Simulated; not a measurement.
The numbers below are computed, except where a source is named.
Zn II, 29 electrons, occupied as [Ne] 3s2 3p5.5 3d10 4s1.5 (fractional occupations, a model configuration). Level of theory: scalar-relativistic Kohn-Sham, AM05, spin-polarised, spherical densities, point nucleus; open shells are filled with parallel spins first (a radial shooting solver on a logarithmic mesh with Libxc functionals).

Normalised radial functions P(r) = r R(r), r in bohr:

```
   r/bohr * 3d up, o 3d down, + 4s down (the largest magnitude, 1.06, reaches the edge; | marks zero, & curves that meet)
 0.007303                             & +
 0.008367                             & +
 0.009585                             & +
  0.01089                             & +
  0.01248                             & +
   0.0143                             &  +
  0.01638                             &  +
  0.01862                             &  +
  0.02133                             &  +
  0.02444                             &  +
    0.028                             &  +
  0.03182                             &  +
  0.03646                             &  +
  0.04177                             & +
  0.04786                             |&+
  0.05439                             |&
  0.06232                             +&
   0.0714                            +|o*
   0.0818                           + | &
  0.09297                          +  |  &
   0.1065                         +   |   &
    0.122                         +   |    &
   0.1398                        +    |     &
   0.1589                        +    |       &
    0.182                        +    |         &
   0.2086                         +   |           &
   0.2389                           + |              &
   0.2716                             +                 &
   0.3111                             |  +                &
   0.3565                             |    +                 &
   0.4084                             |      +                 &
   0.4642                             |       +                 &
   0.5318                             |       +                  &
   0.6093                             |      +                   &
    0.698                             |    +                    &
   0.7933                             | +                     &
   0.9089                           + |                     &
    1.041                      +      |                   &
    1.193                  +          |                &
    1.356               +             |             &
    1.553            +                |          &
     1.78           +                 |        &
    2.039           +                 |      &
    2.318            +                |    &
    2.655              +              |  &
    3.042                +            | &
    3.485                   +         |&
    3.961                      +      |&
    4.538                        +    &
    5.199                          +  &
    5.957                           + &
     6.77                            +&
    7.756                             &
```

3d up: eigenvalue -23.693 eV, 0 radial nodes, <r> = 0.863 bohr, 90 % of the charge inside 1.50 bohr. 3d down: eigenvalue -23.009 eV, 0 radial nodes, <r> = 0.864 bohr, 90 % of the charge inside 1.50 bohr. 4s down: eigenvalue -14.593 eV, 3 radial nodes at r = 0.0650, 0.270, 0.840 bohr, <r> = 2.33 bohr, 90 % of the charge inside 3.52 bohr.

Run time: the run behind this took 0.18 s on one thread (processor not recorded).
